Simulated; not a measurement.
Reaction (substitution at a C–C bond): `BCC(N)F` + CH₃SH → `CSC(N)F` + `BC`

Program: an electronic-structure code. Geometries: PBE0-D4/def2-TZVP. ΔE: electronic, gas phase. CBS: MP2 limit from def2 TZ/QZ plus the TZ coupled-cluster correction, frozen cores. This one scheme is used for every species. Functionals use def2-TZVPP. B3LYP here is the variant with VWN-RPA as its local correlation; programs differ in this. Each species was taken in one conformer, which may not be the lowest.

```
             level  ΔE (kcal/mol)  difference from CCSD(T)/CBS
         r2SCAN-D4            0.6                         -1.5
           PBE0-D4            1.2                         -0.9
          B3LYP-D4            1.2                         -0.9
           ωB97M-V            1.7                         -0.4
            B2PLYP            1.8                         -0.3
               PBE            0.3                         -1.8
            r2SCAN            0.6                         -1.5
              PBE0            1.5                         -0.6
             B3LYP            1.7                         -0.4
     HF/def2-TZVPP            4.6                          2.5
    MP2/def2-TZVPP            1.8                         -0.3
SCS-MP2/def2-TZVPP            2.5                          0.4
   CCSD/def2-TZVPP            3.5                          1.4
CCSD(T)/def2-TZVPP            2.8                          0.7
    MP2/def2-QZVPP            1.5                         -0.6
      HF/CBS(def2)            4.7                          2.6
       CCSD(T)/CBS            2.1                            0
```

Largest T1 diagnostic among the species: 0.011.

In def2-TZVPP, CCSD(T) changes the Hartree–Fock value by −1.8 kcal/mol (the triples alone add −0.7 kcal/mol) and MP2 changes it by −2.8 kcal/mol. From PBE to PBE0 (25 % exact exchange), in def2-TZVPP and without D4, ΔE moves by +1.2 kcal/mol.

CCSD(T)/CBS has its own doubt, a few kJ/mol and more with outer-core shells, so smaller differences from it don't rank the levels.

Wall-clock times of runs on species here (6 to 12 atoms): PBE0-D4/def2-TZVPP single point (4 runs), 0.35 to 2.5 s each; B3LYP-D4/def2-TZVPP single point (4 runs), 0.5 to 4 s each; PBE0-D4/def2-TZVP relaxation (4 runs), 2.7 to 27 s each; CCSD(T)/def2-TZVPP single point (4 runs), 1.4 s to 2.8 min each. They ran on 2 to 4 threads of various Arm Neoverse and Intel Xeon processors (where recorded). Some hosts were shared, and the program was a development build.
